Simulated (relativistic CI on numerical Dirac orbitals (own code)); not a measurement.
**Slater and spin-orbit integrals, Rf³³⁺**

Calculated at this level of theory: Dirac-Coulomb-Breit CI, KLI orbitals optimised for each configuration, QED by a radiative potential, unscaled Slater integrals (own radial code, finite nucleus).

Slater integrals F^k, G^k are unscaled and averaged over j, outside the closed core [Kr] 4d10 4f14; ζ comes from projecting the Hamiltonian with its Breit term on Σ l·s of the shell.

- 5s²5p⁶5d³: F^2(5d,5d) = 173820, F^4(5d,5d) = 120520, ζ(5d) = 81245 cm⁻¹; <r>(5d) = 0.5969, <r^2>(5d) = 0.4006 (bohr units).
- 5s²5p⁶5d²5f: F^2(5d,5d) = 173810, F^4(5d,5d) = 120500, ζ(5d) = 81435, F^2(5d,5f) = 165700, F^4(5d,5f) = 113670, G^1(5d,5f) = 204530, G^3(5d,5f) = 132120, G^5(5d,5f) = 97003, ζ(5f) = 14268 cm⁻¹; <r>(5d) = 0.5968, <r^2>(5d) = 0.4006, <r>(5f) = 0.6339, <r^2>(5f) = 0.4555 (bohr units).
- 5s²5p⁵5d⁴: ζ(5p) = 803830, F^2(5d,5d) = 173900, F^4(5d,5d) = 120570, F^2(5p,5d) = 179160, G^1(5p,5d) = 220980, G^3(5p,5d) = 141520, ζ(5d) = 81529 cm⁻¹; <r>(5p) = 0.5488, <r^2>(5p) = 0.3378, <r>(5d) = 0.5966, <r^2>(5d) = 0.4002 (bohr units).

Task: Give the Racah parameters of the d shell in 5s²5p⁶5d³.

Result: B = F²/49 − 5F⁴/441 = 2181 cm⁻¹ and C = 35F⁴/441 = 9565 cm⁻¹.

Averages of the first 10 configurations, taken without configuration mixing, which lowers the lowest level and can move excited configurations by several eV; other configurations of the list can lie among them:

| Configuration | Parity | States | Average energy above the lowest level (eV) |
| --- | --- | --- | --- |
| 5s²5p⁶5d³ | even | 120 | 47.5 |
| 5s²5p⁶5d²5f | odd | 630 | 239.4 |
| 5s²5p⁵5d⁴ | odd | 1260 | 257.2 |
| 5s²5p⁶5d²5g | even | 810 | 412.9 |
| 5s²5p⁶5d²6s | even | 90 | 274.9 |
| 5s5p⁶5d⁴ | even | 420 | 457.7 |
| 5s²5p⁶5d5f6s | odd | 280 | 468.1 |
| 5s²5p⁶5d²6p | odd | 270 | 361.9 |
| 5s5p⁶5d³5f | odd | 3360 | 648.4 |
| 5s²5p⁶5d6s6p | odd | 120 | 590.9 |

The run behind this needed 2.6 s (wall time) on one thread of Arm Neoverse V2. The host was shared, so the time is rough.
